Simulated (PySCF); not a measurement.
AuCl (SMILES [Cl][Au]), singlet, at a GFN2-xTB geometry (such geometries of metal compounds can be far from the true shape) (core potentials on Au).

Input for PySCF:
```python
from pyscf import gto, scf, dft
from pyscf.prop import polarizability

mol = gto.Mole()
mol.atom = '''
    Au   -0.00000000   -0.00000000   -0.39614556
    Cl    0.00000000    0.00000000    1.84091171
'''
mol.basis = 'def2-svpd'
mol.ecp = {'Au': 'def2-svpd'}
mol.verbose = 3
mol.build()

mf = dft.RKS(mol)
mf.xc = 'camb3lyp'
mf.kernel()
alpha = mf.Polarizability().polarizability()[2, 2]
print('alpha_zz =', alpha)
```

Problem. What is the computed number of basis functions (CAMB3LYP/def2-SVPD, polarisability in PySCF)?

Solution. 62

Problem. Predict the polarisability along z from CAMB3LYP/def2-SVPD, polarisability.

Solution. 57.4 bohr³

Problem. Estimate the HOMO-LUMO gap that CAMB3LYP/def2-SVPD, polarisability returns for this input.

Solution. 6.44 eV

Problem. What is the computed dipole moment (CAMB3LYP/def2-SVPD, polarisability)?

Solution. 4.22 D

Problem. Give the HOMO energy at the level CAMB3LYP/def2-SVPD, polarisability.

Solution. -9.40 eV
